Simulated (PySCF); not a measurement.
Species: CH₉PPbSi.
Z-matrix (Å and degrees, PBE0-D3(BJ)/def2-SVP geometry), rows numbered from 1:
```
Si
C   1  1.8719
Pb  2  2.2486  1  113.10
P   3  2.5932  2  105.71  1   149.83
H   1  1.4978  2  111.82  3   176.22
H   1  1.4968  2  110.19  3    55.90
H   1  1.4957  2  110.02  3   -63.25
H   2  1.1010  1  111.32  3   119.30
H   2  1.1008  1  111.62  3  -119.53
H   3  1.7673  2  109.90  1    32.50
H   3  1.7693  2  109.76  1   -88.57
H   4  1.4305  3   92.47  2    70.06
H   4  1.4302  3   93.66  2   163.04
```

Computed, not measured: PBE0-D3(BJ)/def2-SVP geometry optimisation, gas phase, def2 core potentials past Kr (PySCF 2.14.0).

Masses are those of the commonest isotopes; rigid-rotor values at the optimised geometry. The values belong to one conformer with, in the numbering `[SiH3:1][CH2:2][PbH2:3][PH2:4]`, Si1–C2–Pb3–P4 150°, C2–Pb3–P4–H 70° and 163°.

Give the principal moments of inertia and the rotational constants in cm⁻¹.

Ia = 114.79, Ib = 552.40, Ic = 635.50 u·Å²; 505379 MHz·u·Å²/I gives 4403, 914.9 and 795.2 MHz, that is A = 0.14685, B = 0.03052, C = 0.02653 cm⁻¹.

Classify the top.

A near-prolate asymmetric top. Ray's parameter κ = (2B − A − C)/(A − C) = -0.934; −1 is the prolate and +1 the oblate limit.

Is it planar, by Δ = Ic − Ia − Ib?

Not planar: Δ = Ic − Ia − Ib = -31.70 u·Å². For a rigid frame Δ = −2 Σ m c², so Σ m c² = 15.85 u·Å² lies off the ab plane: 11.18 from hydrogen and 4.67 from heavier atoms. The atom farthest from that plane is 1.68 Å away.

Give the other two planar moments, Paa and Pbb, and the rms extents of the mass along the axes.

Paa = Σ m a² = (Ib + Ic − Ia)/2 = 536.55 and Pbb = Σ m b² = (Ia + Ic − Ib)/2 = 98.94 u·Å². With the mass M = 288.00 u, the rms extents √(P/M) along a, b and c are 1.36, 0.59, 0.23 Å.

Give the coordinates in the principal-axis frame, origin at the centre of mass.

The sense of each axis is arbitrary; atoms in the order of the calculation.
| atom | mass (u) | a (Å) | b (Å) | c (Å) |
| --- | --- | --- | --- | --- |
| Si1 | 27.977 | -3.137 | 0.514 | -0.181 |
| C2 | 12.000 | -1.487 | 1.087 | 0.494 |
| Pb3 | 207.977 | 0.199 | -0.320 | 0.013 |
| P4 | 30.974 | 2.321 | 1.161 | -0.161 |
| H5 | 1.008 | -4.253 | 1.422 | 0.232 |
| H6 | 1.008 | -3.448 | -0.863 | 0.317 |
| H7 | 1.008 | -3.092 | 0.470 | -1.675 |
| H8 | 1.008 | -1.200 | 2.063 | 0.072 |
| H9 | 1.008 | -1.507 | 1.176 | 1.591 |
| H10 | 1.008 | -0.088 | -1.092 | -1.551 |
| H11 | 1.008 | 0.332 | -1.549 | 1.278 |
| H12 | 1.008 | 2.332 | 1.418 | 1.246 |
| H13 | 1.008 | 3.216 | 0.053 | -0.038 |

Which types of transition are allowed, and where do some lines up to J = 5 fall?

The dipole components are |μa| = 0.29 D, |μb| = 0.09 D, |μc| = 0.98 D. Intensities carry the squares of the components, which stand as 0.09 : 0.01 : 1.00 (a : b : c). Some lines, for components of 0.1 D or more:

| type | branch | J(Ka,Kc) | MHz | lower level (cm⁻¹) |
| --- | --- | --- | --- | --- |
| a | Q | 2(1,1) ← 2(1,2) | 359 | 0.283 |
| a | Q | 3(1,2) ← 3(1,3) | 718 | 0.449 |
| c | Q | 5(1,5) ← 5(0,5) | 2735 | 0.852 |
| a | R | 3(1,3) ← 2(1,2) | 4949 | 0.283 |
| a | R | 3(2,2) ← 2(2,1) | 5130 | 0.644 |
| c | R | 1(1,0) ← 0(0,0) | 5317 | 0.000 |
| a | R | 4(0,4) ← 3(0,3) | 6810 | 0.342 |
| a | R | 5(4,1) ← 4(4,0) | 8557 | 2.464 |
| c | Q | 4(2,3) ← 4(1,3) | 10050 | 0.708 |
| c | R | 4(1,3) ← 3(0,3) | 10993 | 0.342 |
| c | R | 5(1,4) ← 4(0,4) | 13019 | 0.569 |
| c | R | 3(2,2) ← 2(1,2) | 15952 | 0.283 |
| c | R | 4(2,3) ← 3(1,3) | 17841 | 0.449 |
| c | R | 4(3,2) ← 3(2,2) | 24586 | 0.816 |
| c | R | 4(4,1) ← 3(3,1) | 31673 | 1.407 |
| c | Q | 5(5,1) ← 5(4,1) | 31921 | 2.749 |
| c | R | 5(5,1) ← 4(4,1) | 40478 | 2.464 |

Estimate the classical rotational partition function at 10 K, 100 K and 500 K.

Point group C1, symmetry number σ = 1; q = (√π/σ)·√((kT/h)³/(ABC)), k/h = 20836.6 MHz/K: 2980 at 10 K, 94200 at 100 K, 1050000 at 500 K.

Not checked by PBE0-D3(BJ)/def2-SVP frequencies. Zero-point vibration and centrifugal distortion are left out. A rigid rotor knows nothing of internal rotation, which can split or shift real lines.

On one thread of an Arm Neoverse V2, shared host with 96 logical CPUs at a one-minute load of 35, this took 84 s wall and 0.52 GiB of memory at its peak. That covers the optimisation of the geometry.
